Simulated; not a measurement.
The numbers below are computed, except where a source is named.
These are the eigenvalues of the occupied orbitals of an atom or ion with whole-number occupations (eV). Code: a radial shooting solver on a logarithmic mesh with Libxc functionals. Model: scalar-relativistic Kohn-Sham, BLYP, spin-unpolarised, spherical densities, point nucleus.

orbital  eigenvalue
1s        -170836.9
2s        -34037.35
2p        -26237.45
3s        -9015.324
3p        -6923.015
3d        -5556.382
4s        -2522.244
4p        -1845.447
4d        -1324.804
4f        -822.8612
5s        -640.4817
5p        -419.0223
5d        -234.1238
6s        -126.9630
6p         -72.0534
5f         -64.7442
6d         -30.7842

Which element is it, and in what charge state? The configuration may be excited.

Answer. Z = 107, bohrium, charge +3: Bh3+ in [Rn] 5f14 6d4. The list shows which subshells hold electrons but not how many an open one holds; the 1s level, -6278.1 hartree, gives Z - s = 112.1 by -(Z - s)^2/2, which with screening and relativity narrows Z to a few neighbours, and the depths of the outer levels then fix element, charge and occupations together.

Run time: the calculation behind this took 0.2 s of wall time on one thread (processor not recorded).
